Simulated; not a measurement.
Values are calculated unless marked as measured or tabulated.
All-electron atom: the krypton ion Kr2+ in [Ar] 3d10 4s2 4p4. Code: a radial shooting solver on a logarithmic mesh with Libxc functionals. Model: scalar-relativistic Kohn-Sham, OLYP, spin-polarised, spherical densities, finite nucleus; open shells are filled with parallel spins first; Fermi nuclear charge, rms radius 4.1884 fm.

Normalised radial functions P(r) = r R(r), r in bohr:

r          3d up  3d down  5s down
0.002482  0.0000   0.0000   0.0192
0.00331   0.0000   0.0000   0.0246
0.004415  0.0001   0.0001   0.0311
0.005889  0.0002   0.0002   0.0388
0.007854  0.0004   0.0004   0.0474
0.01048   0.0009   0.0009   0.0562
0.01386   0.0019   0.0019   0.0638
0.01849   0.0043   0.0043   0.0683
0.02466   0.0094   0.0094   0.0663
0.03289   0.0202   0.0202   0.0536
0.04386   0.0421   0.0422   0.0264
0.0585    0.0847   0.0848  -0.0159
0.07802   0.1629   0.1631  -0.0666
0.1041    0.2953   0.2957  -0.1074
0.1388    0.4974   0.4981  -0.1108
0.1851    0.7653   0.7665  -0.0536
0.2469    1.0558   1.0572   0.0561
0.3293    1.2805   1.2821   0.1598
0.4392    1.3358   1.3376   0.1707
0.5858    1.1757   1.1774   0.0438
0.7814    0.8539   0.8544  -0.1622
1.042     0.4982   0.4946  -0.3023
1.379     0.2309   0.2259  -0.2492
1.839     0.0754   0.0725   0.0199
2.453     0.0157   0.0149   0.3688
3.272     0.0018   0.0017   0.5959
4.364     0.0001   0.0001   0.5358
5.82      0.0000   0.0000   0.2766
7.762     0.0000   0.0000   0.0813
10.35     0.0000   0.0000   0.0123

3d up: eigenvalue -107.68 eV, 0 radial nodes, <r> = 0.554 bohr, 90 % of the charge inside 0.906 bohr. 3d down: eigenvalue -107.41 eV, 0 radial nodes, <r> = 0.552 bohr, 90 % of the charge inside 0.901 bohr. 5s down (empty): eigenvalue -12.928 eV, 4 radial nodes at r = 0.0530, 0.215, 0.625, 1.81 bohr, <r> = 3.84 bohr, 90 % of the charge inside 5.43 bohr.

Run time: the run behind this took 0.19 s (wall time) on one thread (processor not recorded).
